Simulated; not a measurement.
**A barrier at the coupled-cluster level**

Start structure (C₅H₁₃BO, singlet), relaxed at PBE0-D4/def2-TZVP:

```
20
angstrom
B 0.9835 -0.2196 0.7948
O 0.2487 0.6461 0.0495
C -1.0336 0.3654 -0.4996
C -0.8758 -0.3571 -1.8214
C -1.7619 1.6833 -0.6457
H -1.5907 -0.2732 0.1958
C 2.3740 0.3164 1.2963
C 0.5175 -1.6857 1.1445
H -1.8518 -0.5593 -2.2685
H -0.2967 0.2555 -2.5168
H -0.3581 -1.3089 -1.6872
H -1.8444 2.1858 0.3196
H -2.7675 1.5242 -1.0413
H -1.2196 2.3412 -1.3289
H 2.3366 0.4727 2.3813
H 3.1716 -0.4152 1.1317
H 2.6590 1.2617 0.8313
H 1.0033 -2.3778 0.4447
H 0.8617 -1.9815 2.1390
H -0.5560 -1.8739 1.0812
```

The step: C₅H₁₃BO ([CH3][B]([CH3])[O][CH]([CH3])[CH3]) → C₂H₇B ([CH3][BH][CH3]) + C₃H₆O (CC(C)=O); bonds formed: B1–H6; bonds broken: B1–O2, C3–H6. Basis: def2-TZVPP and def2-QZVPP; cores frozen in the correlated methods. Extrapolation: Hartree–Fock as exp(−7.88 √X), correlation as X^−2.97. Energies below are by CCSD(T) at an estimated basis limit (MP2 extrapolated from triple and quadruple zeta, plus CCSD(T) − MP2 in triple zeta).

Problem. What are the electronic barrier and the energy of the step, from the start structure to the end structure? (An estimate is asked for; the value comes from the calculation.)

Solution. By the calculation: Barrier 2.310 eV; step energy 2.068 eV (uphill); reverse barrier, their difference, 0.243 eV. Barrier and step energy count from the start structure, the reverse barrier from the end structure.

The saddle point: One imaginary mode of 247i cm⁻¹.
```csv
pair,start (Å),saddle (Å),end (Å)
B1–H6,2.64,1.23,1.21
B1–O2,1.36,1.84,2.66
C3–H6,1.10,2.07,2.80
```

Zero-point energy (harmonic, PBE0-D4): ZPE is 4.803 eV at the start and 4.658 eV at the saddle, so the barrier goes from 2.310 to 2.165 eV.

The T1 diagnostic stays at or below 0.013.

Labels in which every atom is bracketed show which atoms are joined, not bond orders.

For scale, one of the runs: CCSD(T)/def2-TZVPP, 399 basis functions (an equivalent command: `dft run in.yaml --threads 2 --backend cuda`). Time: 52 s of wall clock on 2 CPU threads and a share of one NVIDIA H100; the host was shared. Peak host memory: 0.88 GiB.
